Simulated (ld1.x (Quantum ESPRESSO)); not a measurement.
# ytterbium (Yb): ultrasoft pseudisation with Wu–Cohen, scalar-relativistic reference atom.

ytterbium (Yb), ultrasoft, made with ld1.x (Quantum ESPRESSO) 7.5 (Wu–Cohen, scalar-relativistic). Core [Kr] 4d10 4f14, reference 5s2 5p6 5d0 6s2 6p0. Waves: 5s (bound): rcut 1.55, rcutus 1.85 bohr; 6s (bound): rcut 1.55, rcutus 1.85 bohr; 5p (bound): rcut 1.95, rcutus 2.30 bohr; 6p (bound, empty): rcut 1.95, rcutus 2.30 bohr; 5d (bound, empty): rcut 3.25, rcutus 3.40 bohr; 5d channel at 2.4 Ry: rcut 3.25, rcutus 3.40 bohr. Local part: all-electron potential smoothed inside 2.35 bohr (lloc = -1). Core correction: none. Augmentation charge: PSQ, inside the norm-conserving radii.

All-electron outer shells of the reference configuration (Wu–Cohen, scalar-relativistic, ld1.x):

| shell | level (eV) | outermost node (bohr) | outermost maximum (bohr) |
| --- | --- | --- | --- |
| 4d | -177.88 | 0.24 | 0.49 |
| 5s | -54.96 | 0.58 | 1.07 |
| 5p | -27.45 | 0.62 | 1.24 |
| 6s | -3.94 | 1.46 | 3.28 |
| 4f | -3.04 | – | 0.49 |
| 6p | -1.07 | 1.81 | 4.60 |
| 5d | -0.68 | 0.70 | 2.12 |

Question: Does the generator finish with these settings?

Answer: No. ld1.x (Quantum ESPRESSO) 7.5 stopped with "chargeps: negative rho": the spherical valence density built from the smooth waves and the augmentation charge turned negative at some radius.

Time and hardware: the calculation behind this lasted 0.29 s of wall time on one thread (processor not recorded).
